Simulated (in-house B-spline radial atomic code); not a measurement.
Checks on a self-consistent run for No6+, [Xe] 4f14 5d10 5f10 6s2 6p5 7g1. Method: Dirac-Hartree-Fock, average of configuration, Fermi nucleus of rms radius 5.89892 fm. Calculated with a radial B-spline atomic code at the basis-set limit.

```tsv
orbital	q	ε (Eh)	<1/r>	<r²>	small-component weight
1s1/2	2	-5530.62055	149.405	0.000192865	0.1628
2s1/2	2	-1086.79597	38.7698	0.00278765	0.039237
2p1/2	2	-1051.32402	38.8078	0.00187164	0.039501
2p3/2	4	-812.75794	25.6999	0.00302298	0.031794
3s1/2	2	-289.41563	13.9036	0.0181328	0.013672
3p1/2	2	-273.10884	13.8224	0.0161126	0.013655
3p3/2	4	-216.19565	10.3503	0.0220902	0.011399
3d3/2	4	-191.13515	10.232	0.0164002	0.011254
3d5/2	6	-180.44914	9.61478	0.0179583	0.010727
4s1/2	2	-82.61838	5.94734	0.0823761	0.0051366
4p1/2	2	-74.96610	5.84075	0.0811285	0.0050408
4p3/2	4	-59.20196	4.68472	0.105658	0.0042255
4d3/2	4	-47.22529	4.50564	0.10248	0.0039904
4d5/2	6	-44.44546	4.28789	0.109921	0.0037941
5s1/2	2	-22.75579	2.68193	0.336684	0.0017672
5p1/2	2	-19.47229	2.56944	0.358138	0.0016627
5p3/2	4	-15.33374	2.13855	0.462951	0.0013605
4f5/2	6	-28.67160	4.04233	0.0985008	0.003425
4f7/2	8	-27.90031	3.96101	0.101893	0.0033437
5d3/2	4	-10.43195	1.92778	0.54844	0.001145
5d5/2	6	-9.80091	1.84143	0.589675	0.0010739
5f5/2	4.2857	-4.29485	1.44154	0.939417	0.00069572
5f7/2	5.7143	-4.19034	1.40887	0.978825	0.00066966
6s1/2	2	-6.26218	1.18271	1.47629	0.00049225
6p1/2	1.6667	-5.10993	1.09498	1.69956	0.00043488
6p3/2	3.3333	-4.23673	0.920168	2.23291	0.00033367
7g7/2	0.44444	-0.51693	0.162551	84.3255	1.8053e-05
7g9/2	0.55556	-0.51746	0.162871	84.1148	1.8131e-05
```

Electron-electron repulsion V_ee = 12576.3452 hartree.

**Question.** What total energy follows from the eigenvalues?

**Answer.** The eigenvalues count the repulsion twice, so E = Σqε - V_ee = -24152.719 - 12576.345 = -36729.064 hartree; the run printed -36729.064.

**Question.** Does the Dirac virial theorem hold?

**Answer.** For a point nucleus E = -2c²Σq·w, with w the small-component weight. Here Σq·w = 0.97613 and c = 137.0360, so the ratio E/(-2c²Σq·w) is 1.001853; the finite nucleus accounts for the departure from 1.

**Question.** What diamagnetic shielding (Lamb formula) and susceptibility (Langevin formula) do the radii give?

**Answer.** σ = (α²/3)Σq<1/r> = 953.707/(3·137.036²) = 16929 ppm, and χ = -0.79199×10⁻⁶·Σq<r²> = -94.73×10⁻⁶ cm³/mol with Σq<r²> = 119.61 bohr². Both are non-relativistic formulas without the paramagnetism of open shells; for so heavy an element the full relativistic shielding is larger by tens of per cent and can be twice as large.

Run time: the calculation behind this took 1.6 s on one thread (processor not recorded).
